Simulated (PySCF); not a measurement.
**Computed properties of C₅H₆O₂, SMILES CC(=O)[C@H]1C=CO1**

C5H6O2, SMILES CC(=O)[C@H]1C=CO1. The structure is a stationary point at PBE0-D3(BJ)/def2-SVP. The structure was generated by enumeration; whether it is a known compound was not checked. Other conformers were not sampled. All values are computed for the isolated molecule unless a solvent is named; none is compared with measurement here.

**Structure.** All 33 harmonic modes at PBE0-D3(BJ)/def2-SVP (PySCF) are real, so it is a minimum. With heavy atoms numbered as in [CH3:1][C:2](=[O:3])[C@H:4]1[CH:5]=[CH:6][O:7]1, the shortest bond between them is C2–O3 at 1.206 Å and the longest C2–C4 at 1.519 Å.

**Vibrations.** The strongest infrared lines (harmonic, unscaled, degenerate partners summed) lie at 1872 cm⁻¹ (208 km/mol, C 63 %, O 36 %), 1071 cm⁻¹ (78 km/mol, H 54 %, C 27 %, O 19 %), 1374 cm⁻¹ (77 km/mol, H 54 %, C 46 %). The softest mode is at 65 cm⁻¹ and the zero-point energy is 63.2 kcal/mol.

**Electronic structure.** ωB97X/def2-TZVP (PySCF) places the frontier levels at -9.42 and 1.47 eV, a gap of 10.89 eV, and gives a dipole moment of 2.58 D and a mean polarisability of 60.2 bohr³. PBE/def2-TZVP (PySCF) at the same geometry gives -5.76 and -1.94 eV, so its gap is 7.07 eV narrower. An orbital gap is neither the optical nor the fundamental gap.

**Excitations.** TDA-M06-2X/def2-SVPD (PySCF) has S1 at 4.21 eV (294 nm, f = 0.002, dark); the most intense of the 10 singlets computed lies at 6.97 eV (f = 0.10). T1 (TDA) is at 3.75 eV, 0.46 eV under S1. TDA-PBE/def2-SVPD (PySCF) puts S1 at 3.98 eV. No vertical singlet excitation falls in the visible range (under 3.1 eV).

**NMR.** GIAO shifts at KT2/pcSseg-1 (PySCF) (non-relativistic, atoms alike by connectivity averaged): ¹³C from 25.0 to 196.9 ppm against TMS; ¹H from 2.5 to 7.4 ppm against TMS.

**Solvation.** SMD-B3LYP/6-31G* (PySCF) gives -4.5 kcal/mol in water, -6.5 kcal/mol in acetonitrile, -6.6 kcal/mol in cyclohexanone (1 M in both phases, gas-phase geometry); of these solvents cyclohexanone holds the molecule best.
